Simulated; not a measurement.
Values are calculated unless marked as measured or tabulated.
Excited configurations of the americium ion Am+: one electron is placed in a higher orbital outside [Rn] 5f7. The ground configuration is [Rn] 5f7 7s1. Code: a radial shooting solver on a logarithmic mesh with Libxc functionals. Model: Dirac Kohn-Sham, BLYP, spin-unpolarised, spherical densities, point nucleus; open shells fill j = l - 1/2 first. Excitation = E - E(ground); binding = E(ion) - E, where the ion is the core of charge +2; n* = 2/sqrt(2 binding) in atomic units, and the quantum defect is n - n*.

outer orbital  excitation (eV)  binding (eV)     n*  quantum defect  eigenvalue (eV)  <r> (bohr)
6d3/2                    2.174         9.791  2.358           3.642           -6.278       3.114
6f5/2                    8.555         3.409  3.995           2.005           -2.335       8.761
7p1/2                    3.290         8.675  2.505           4.495           -6.345       4.542
7d3/2                    7.454         4.511  3.473           3.527           -3.340       7.854

The Delta-SCF ionisation energy is 11.965 eV (NIST Atomic Spectra Database: 11.7 eV, semi-empirical). Self-interaction in the functional shifts the binding energies and quantum defects, so they are the method's values and not measured ones. Spin polarisation and multiplet splitting are left out, so open shells lie too high by an amount that depends on their filling.

Beside tabulated values, note that spin-unpolarised runs miss the spin-polarisation part of the exchange energy of open shells.

Cost: 6 timed runs behind this needed 0.19 to 0.29 s of wall time each (median 0.21 s), on one thread (processor not recorded).
